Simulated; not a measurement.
Match the barriers

Saddle point of CH10BNO, closed shell (CH₅B ([BH2][CH3]) + H₂O + NH₃ → BH₃O ([BH2][OH]) + CH₄ + NH₃; bonds formed: C2–H7, H5–N8; dative contacts that become bonds: B1–O6; bonds broken: B1–C2, H5–O6, H7–N8), PBE0-D4/def2-TZVP structure:

```xyz
14
angstrom
B -0.4443 -1.0754 0.2462
C 0.1152 0.3378 1.3153
H -1.5301 -0.7580 -0.2044
H -0.5020 -1.9078 1.1233
H 0.3646 0.2412 -1.7063
O 0.4908 -1.4046 -0.8218
H -0.0505 0.6699 -0.0564
N 0.0115 1.1127 -1.2945
H 1.0918 -0.0013 1.6652
H 0.1785 1.4387 1.2850
H -0.6349 0.1394 2.0805
H 1.1692 -2.0022 -0.5105
H -0.9062 1.3265 -1.6626
H 0.6465 1.8829 -1.4589
```

Basis: def2-TZVPP, with def2-QZVPP for the basis limit; cores frozen in the correlated methods. B3LYP uses VWN-RPA correlation. Extrapolation: Hartree–Fock as exp(−7.88 √X), correlation as X^−2.97. Four methods, as single points on the PBE0-D4 structures, gave these electronic barriers from the start structure: 18.72, 27.80, 29.28, 38.89 kcal/mol.

Q: The methods were, in alphabetical order, B3LYP-D4, CCSD(T), HF, SPW92. Which gave which? (Judge from chemistry; the calculation decides.)

A: Computed: SPW92 18.72; B3LYP-D4 27.80; CCSD(T) 29.28; HF 38.89 kcal/mol. For comparison, CCSD(T) at an estimated basis limit (MP2 extrapolated from triple and quadruple zeta, plus CCSD(T) − MP2 in triple zeta) gives 28.59 kcal/mol.

The T1 diagnostic stays at or below 0.012.

The step is the kind of ligand exchange by which a precursor binds to a hydroxyl group, or is hydrolysed, in atomic layer deposition of oxides.

Labels in which every atom is bracketed show which atoms are joined, not bond orders.

For scale, one of the runs: CCSD(T)/def2-TZVPP, 264 basis functions, launched by `dft run in.yaml --threads 3 --pin off --events-out ev --progress --plain --max-ram 6092MiB`. The run took 3.5 min on 3 CPU threads of an Intel Xeon (shared host), with 2.9 GiB of host memory at its peak.
